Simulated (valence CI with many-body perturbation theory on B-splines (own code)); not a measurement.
Values are calculated unless marked as measured or tabulated.
**Rg XCIX: input, log and results**

Level of theory: relativistic CI+MBPT: three valence electrons over a frozen Dirac-Fock core [Ne], a basis of 11 s, 11 p, 9 d, 7 f, 5 g, 2 h, 1 i functions for each j, with the one-electron correlation potential Σ1 (screened to all orders), the two-electron term Σ2, the three-electron term Σ3, Breit, model QED; selected single and double excitations, second order for the rest (own B-spline code, finite nucleus).

Command, and the settings that its task file holds:

```sh
python run_cv.py task.json out
```

```
atom Rg  Z=111  mass_number=282  rms_radius_fm=6.0522
core [Ne]
valence 3s2 3p1
avg = 1
basis = L
breit = 1
cap = 40000
capref = 1200
cscale = 1
de = 0.0
dress = 0
eps = 2e-08
h = 0.27
hh = 1
l2 = 3
lcore = 6
maxit = 60
n2 = 5
natural = 1
nlev = 60
nno = [7, 7, 6, 5, 4, 2, 1]
nroot = 26
nsp = [4, 4, 3, 2, 1, 0, 0]
pt2 = 1
qed = 1
rpa = 1
s1 = 1
s2 = 1
s3 = 1
screen = 1
tol = 2e-05
```

(1) Roughly how long does this run take on one core of Arm Neoverse V1, and how much memory?

Log. The first blocks belong to the next ion, which gives the ionisation energy. Fields: 2J, parity (1 odd), roots, reference size, generating configurations, candidates as configurations/state functions, variational space P, stored matrix elements, Davidson steps; e2 is the range of second-order energies in hartree. The first line gives the box (bohr), its intervals, the orbitals and the steps of their self-consistent field. Window is the range of levels sought, series limit the energy at which the first omitted orbital would enter, core excitation an estimate of the first excitation out of the core, left out the lowest levels not solved, and shifts from estimates the range by which levels moved from their first estimate, all in cm⁻¹.

```
rmax 1.2 intervals 53 orbitals 81 references ['3s2 3p', '3s2 3d', '3s 3p2', '3s 3p 3d', '3p3'] scf 2 t 0.9
2J=0 par=0 roots 2 ref 20 generators 2 cand 362/362 P 377/377 nnz 0 it 0
2J=0 par=0 roots 2 ref 20 generators 2 cand 5/5 P 380/380 nnz 0 it 0
   second order: generators 4 cand 2/2 e2 -0.00000 -0.00000
2J=0 par=1 roots 2 ref 16 generators 2 cand 314/314 P 310/310 nnz 0 it 0
2J=0 par=1 roots 2 ref 16 generators 2 cand 20/20 P 326/326 nnz 0 it 0
   second order: generators 2 cand 4/4 e2 -0.00000 -0.00000
reference levels 697, estimated 143, window 58974620 1/cm; series limit 122573625, core excitation 146275331
2J=1 par=1 roots 9 ref 65 generators 8 cand 3720/5683 P 4229/6375 nnz 5.1e+06 it 5
2J=1 par=1 roots 9 ref 65 generators 9 cand 1225/1873 P 4849/7355 nnz 6.8e+06 it 4
   second order: generators 12 cand 1297/1838 e2 -0.00000 -0.00000
2J=1 par=0 roots 9 ref 58 generators 8 cand 3733/5721 P 4289/6537 nnz 5.4e+06 it 5
2J=1 par=0 roots 9 ref 58 generators 8 cand 1207/1742 P 4850/7409 nnz 6.9e+06 it 4
   second order: generators 12 cand 646/870 e2 -0.00000 -0.00000
2J=3 par=1 roots 13 ref 102 generators 9 cand 5412/11426 P 3893/7998 nnz 8.4e+06 it 5
2J=3 par=1 roots 13 ref 102 generators 12 cand 2800/6030 P 5533/11823 nnz 1.8e+07 it 5
   second order: generators 14 cand 1160/2205 e2 -0.00001 -0.00000
2J=3 par=0 roots 13 ref 88 generators 9 cand 5433/11435 P 3807/8000 nnz 8.4e+06 it 5
2J=3 par=0 roots 13 ref 88 generators 11 cand 2909/6023 P 5669/12174 nnz 1.9e+07 it 5
   second order: generators 14 cand 1047/1849 e2 -0.00001 -0.00000
2J=5 par=0 roots 12 ref 85 generators 9 cand 6006/14208 P 3510/8000 nnz 8.7e+06 it 5
2J=5 par=0 roots 12 ref 85 generators 9 cand 3712/8793 P 5747/13867 nnz 2.5e+07 it 5
   second order: generators 14 cand 2908/7415 e2 -0.00001 -0.00000
2J=5 par=1 roots 11 ref 96 generators 7 cand 6005/14163 P 3515/7999 nnz 8.6e+06 it 5
2J=5 par=1 roots 11 ref 96 generators 9 cand 3653/8760 P 5499/13239 nnz 2.3e+07 it 5
   second order: generators 12 cand 3128/8002 e2 -0.00001 -0.00000
2J=7 par=1 roots 6 ref 69 generators 4 cand 5683/13858 P 3405/8000 nnz 8.9e+06 it 4
2J=7 par=1 roots 6 ref 69 generators 6 cand 3409/8427 P 4763/11593 nnz 1.8e+07 it 4
   second order: generators 9 cand 3533/10029 e2 -0.00001 -0.00001
2J=7 par=0 roots 6 ref 53 generators 4 cand 5665/13832 P 3275/7999 nnz 9.4e+06 it 5
2J=7 par=0 roots 6 ref 53 generators 6 cand 3549/8386 P 4806/11971 nnz 2e+07 it 5
   second order: generators 9 cand 4868/14073 e2 -0.00001 -0.00000
2J=9 par=1 roots 3 ref 34 generators 3 cand 4704/11404 P 2874/6745 nnz 7.3e+06 it 4
2J=9 par=1 roots 3 ref 34 generators 4 cand 3003/7192 P 3667/8774 nnz 1.2e+07 it 4
   second order: generators 4 cand 2210/5163 e2 -0.00002 -0.00001
2J=9 par=0 roots 3 ref 27 generators 3 cand 4685/11432 P 2875/6742 nnz 7.6e+06 it 4
2J=9 par=0 roots 3 ref 27 generators 3 cand 3042/7215 P 3643/8676 nnz 1.2e+07 it 4
   second order: generators 5 cand 3718/10313 e2 -0.00001 -0.00000
left out: unestimated 86124973, estimated 65904425, shifts from estimates -21 to 51
operators 0.9
```

The Davidson iterations converged.

No measured spectrum was set against this ion. As an estimate, large intervals hold to a few tenths of a per cent, small ones and those within an open d or f shell to about a per cent. The start configuration was taken from a lighter ion of the sequence.

- Valence energy: -2153.748 hartree
- Ionisation energy: 19112 eV
- Reference configurations for the orbitals: 3s2 3p, 3s2 3d, 3s 3p2, 3s 3p 3d, 3p3
- Radial orbitals: 81
- Box radius: 1.158 bohr
- Largest variational space: 13867
- Lowest levels: (3s^2 3p1/2) J=1/2 0.0, (3s 3p1/2^2) J=1/2 325.5, (3s^2 3p3/2) J=3/2 2875.8, (3s 3p1/2 3p3/2) J=3/2 [a] 3143.5, (3s 3p1/2 3p3/2) J=5/2 3175.4, (3s 3p1/2 3p3/2) J=3/2 [b] 3198.9, (3s 3p1/2 3p3/2) J=1/2 3226.6, (3s^2 3d3/2) J=3/2 3282.6, (3s 3p1/2 3d3/2) J=3/2 [a] 3492.2, (3s 3p1/2 3d3/2) J=5/2 3527.3, (3p1/2^2 3p3/2) J=3/2 3531.4, (3s 3p1/2 3d3/2) J=1/2 3579.7, (3s 3p1/2 3d3/2) J=3/2 [b] 3605.7, (3s^2 3d5/2) J=5/2 3781.2 eV

Levels are named by their leading jj configuration (3d3/2^4 stands for four electrons in 3d with j = 3/2), which in mixed levels can hold well under half, so a name can repeat and another be missing. Letters in brackets count levels of one name in rising energy.

Answers

(1) 110 s on 1 thread of Arm Neoverse V1, with other jobs on the host, peak memory 0.64 GiB.
